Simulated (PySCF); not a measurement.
Compound: C₁₀H₈N₂.
Cartesian coordinates in Å at the GFN2-xTB level; atoms count from 1:
```xyz
20
C10H8N2 angstrom
C      2.658   -1.413    0.883
N      2.468   -0.687   -0.123
C      1.404    0.165   -0.284
C      1.604    1.420   -0.824
C      0.531    2.278   -1.075
C     -0.757    1.886   -0.822
C     -1.013    0.605   -0.297
C     -2.313    0.130   -0.017
C     -2.475   -1.119    0.516
C     -1.331   -1.901    0.751
N     -0.117   -1.501    0.496
C      0.070   -0.270   -0.011
H      2.068   -1.372    1.798
H      3.481   -2.113    0.852
H      2.614    1.743   -1.025
H      0.729    3.260   -1.478
H     -1.588    2.548   -1.013
H     -3.162    0.764   -0.233
H     -3.454   -1.513    0.743
H     -1.422   -2.899    1.162
```

Definitions: NICS(0) = −σiso at the ring centroid; NICS(1) = −σiso and NICS(1)zz = −σzz at ±1 Å along the ring normal z. Level: GIAO PBE0/pcSseg-1 (PySCF, non-relativistic, gas phase) on the GFN2-xTB geometry, one conformer.

Ring bond lengths (Å), with Mayer bond orders in brackets: C3–C4 1.381 (1.51), C4–C5 1.397 (1.34), C5–C6 1.370 (1.53), C6–C7 1.408 (1.28), C7–C12 1.422 (1.14), C12–C3 1.429 (1.17); C7–C8 1.411 (1.28), C8–C9 1.368 (1.53), C9–C10 1.405 (1.28), C10–N11 1.303 (1.61), N11–C12 1.345 (1.38), C12–C7 1.422 (1.14).

Task: What do the NICS probes read (ppm)?

Result: 
```csv
ring,type,NICS(0),"NICS(1), two faces","NICS(1)zz, two faces",rms pucker (Å),"centre to ring atoms, mean (Å)"
C3–C4–C5–C6–C7–C12,6-membered carbocycle; formal bonds all aromatic,-8.7,-10.8 / -11.5,-26.9 / -28.3,0.01,1.40
C7–C8–C9–C10–N11–C12,6-membered ring with N; formal bonds all aromatic,-7.4,-11.7 / -11.0,-28.9 / -27.0,0.00,1.38
```

Task: What can be read from them?

Result: 
- C3–C4–C5–C6–C7–C12: mean NICS(1)zz -27.6 ppm, shielded. For a flat ring without four-coordinate atoms the NICS criterion counts such a value as aromatic, though in fused rings the probe also feels the neighbouring ring.
- C7–C8–C9–C10–N11–C12: mean NICS(1)zz -27.9 ppm, shielded. The ring is flat and has no four-coordinate atom; by the NICS criterion it is aromatic, though in fused rings the probe also feels the neighbouring ring.

Task: What does the geometric index give? HOMA = 1 − mean of α(R − Ropt)² over the ring bonds, with Krygowski's 1993 parameters (CC: Ropt 1.388 Å, α 257.7 Å⁻²; CN: Ropt 1.334 Å, α 93.52 Å⁻²).

Result: 
- C3–C4–C5–C6–C7–C12: HOMA 0.84 = 1 − EN − GEO, with mean bond length 1.401 Å, EN = α(Ropt − mean)² = 0.044 and GEO = α × variance = 0.114. The geometric and the magnetic index point the same way.
- C7–C8–C9–C10–N11–C12: HOMA 0.88; the largest term is that of C12–C7, α(R − Ropt)² = 0.30. The geometric and the magnetic index point the same way.

Task: At the second NICS(1) probe listed for ring C3–C4–C5–C6–C7–C12, 1 Å off the ring, how large is the induced field along the normal in 14.1 T applied along it?

Result: NICSzz × B0 = -28.3 ppm × 14.1 T = -399 μT, against the applied field.

The run took 77 s wall on one thread, Arm Neoverse V2, on a shared host. This is the whole shielding run at PBE0/pcSseg-1, SCF included.
